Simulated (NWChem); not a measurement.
```tsv
	SMILES	formula	geometry optimised at
A	[SH][Ca][F]	CaHSF	PBE0/def2-SVP
B	F[SiH](F)Br	SiHBrF2	B3LYP/6-31G* (spherical d)
C	C[N+]#[C-]->[CuH]	C2H4CuN	PBE0/def2-SVP
D	Cl[SiH](C=C)N	C2H6ClNSi	B3LYP/6-31G* (spherical d)
```

Rank by dipole moment, lowest first, as NWChem gives it at revPBE/def2-SVP. Flexible species stand in one conformer each, which need not be the lowest.

B (1.09 D), D (1.96 D), A (4.08 D), C (7.71 D)
